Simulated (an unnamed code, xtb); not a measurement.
Molecule: selenophen-3-ol, C$_{4}$H$_{4}$OSe, net charge 0, singlet state. SMILES: Oc1cc[se]c1

Atoms: O1, C2, C3, C4, Se5, C6, H7, H8, H9, H10. Bonds: O1-C2, O1-H7, C2-C3, C2-C6, C3-C4, C3-H8, C4-Se5, C4-H9, Se5-C6, C6-H10.

Optimised bond lengths (Å) and angles (degrees) at several levels: GFN1-xTB with xtb; GFN2-xTB with xtb; B3LYP-D3(BJ)/def2-TZVP with the unnamed code.

```tsv
coordinate	GFN1-xTB	GFN2-xTB	B3LYP-D3(BJ)/def2-TZVP
O1-C2	1.365	1.360	…
O1-H7	0.965	0.964	…
C2-C3	1.426	1.424	…
C2-C6	1.358	1.363	…
C3-C4	1.355	1.356	…
C3-H8	1.083	1.079	…
C4-Se5	1.851	1.851	…
C4-H9	1.077	1.075	…
C2-O1-H7	110.6	109.3	…
O1-C2-C3	122.8	123.5	…
O1-C2-C6	122.3	122.0	…
C3-C2-C6	114.9	114.5	…
C2-C3-C4	113.6	114.4	…
```

### Question
Some entries are withheld; supply them.

### Answer

- O1-C2, B3LYP-D3(BJ)/def2-TZVP: 1.367
- O1-H7, B3LYP-D3(BJ)/def2-TZVP: 0.963
- C2-C3, B3LYP-D3(BJ)/def2-TZVP: 1.433
- C2-C6, B3LYP-D3(BJ)/def2-TZVP: 1.359
- C3-C4, B3LYP-D3(BJ)/def2-TZVP: 1.356
- C3-H8, B3LYP-D3(BJ)/def2-TZVP: 1.083
- C4-Se5, B3LYP-D3(BJ)/def2-TZVP: 1.866
- C4-H9, B3LYP-D3(BJ)/def2-TZVP: 1.077
- C2-O1-H7, B3LYP-D3(BJ)/def2-TZVP: 109.4
- O1-C2-C3, B3LYP-D3(BJ)/def2-TZVP: 123.3
- O1-C2-C6, B3LYP-D3(BJ)/def2-TZVP: 121.4
- C3-C2-C6, B3LYP-D3(BJ)/def2-TZVP: 115.3
- C2-C3-C4, B3LYP-D3(BJ)/def2-TZVP: 114.6
